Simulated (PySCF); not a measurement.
H$_{3}$ClO$_{2}$Si, singlet, geometry from GFN2-xTB; DF-MP2/cc-pVDZ (PySCF).

This input is right and runs as meant.

Here is a job for PySCF.
```python
from pyscf import gto, scf, mp

mol = gto.M(
    atom='''
Si    0.153545   -0.236696    0.476307
O    -0.818316   -1.515991    0.384265
O    -0.623876    0.909879    1.322555
Cl    0.594312    0.502025   -1.357202
H     1.347537   -0.738391    1.116573
H    -1.760624   -1.438360    0.252561
H    -0.302314    1.804976    1.380445
''',
    basis='cc-pvdz',
    charge=0,
    spin=0,
    verbose=4,
)

mf = scf.RHF(mol)
mf = mf.density_fit(auxbasis='def2-universal-jkfit')
mf.kernel()

pt = mp.MP2(mf, frozen=12)
pt.kernel()
print('E(MP2) = %.10f' % pt.e_tot)
```

It converges to -900.65776 Eh.

Edit:
```diff
-pt = mp.MP2(mf, frozen=12)
+pt = mp.MP2(mf, frozen=[1, 2, 3, 4, 5, 6, 7, 8, 9, 10, 11, 12])
 pt.kernel()
```

Question: What happens when this is run?

Answer: The frozen orbitals were listed from 1, but PySCF counts from 0. The run ends without an error, but with the wrong result: -900.60004 Eh against -900.65776 Eh for the correct input (36.22 kcal/mol). Signs: MP2 correlation energy -0.5435 Eh in place of -0.6012 Eh.

Edit:
```diff
 pt.kernel()
-print('E(MP2) = %.10f' % pt.e_tot)
+print('E(MP2) = %.10f' % pt.e_corr)
```

Question: What does the program do after this edit?

Answer: pt.e_corr was printed as the total energy. The run ends without an error and prints the correlation energy, -0.60119 Eh, under the name of the total, which is -900.65776 Eh.

Edit:
```diff
-pt = mp.MP2(mf, frozen=12)
+pt = mf.MP2(frozen=12)
 pt.kernel()
```

Question: What happens when this is run?

Answer: frozen was passed through mf.MP2(...) on a density-fitted mean field. The run ends without an error, but with the wrong result: -900.67723 Eh against -900.65776 Eh for the correct input (-12.22 kcal/mol). Signs: MP2 correlation energy -0.6207 Eh in place of -0.6012 Eh.

Edit:
```diff
-pt = mp.MP2(mf, frozen=12)
+pt = mp.MP2(mf)
 pt.kernel()
+pt.frozen = 12
 print('E(MP2) = %.10f' % pt.e_tot)
```

Question: What happens when this is run?

Answer: frozen was set behind kernel(). The run ends without an error, but with the wrong result: -900.67723 Eh against -900.65776 Eh for the correct input (-12.22 kcal/mol). Signs: MP2 correlation energy -0.6207 Eh in place of -0.6012 Eh.
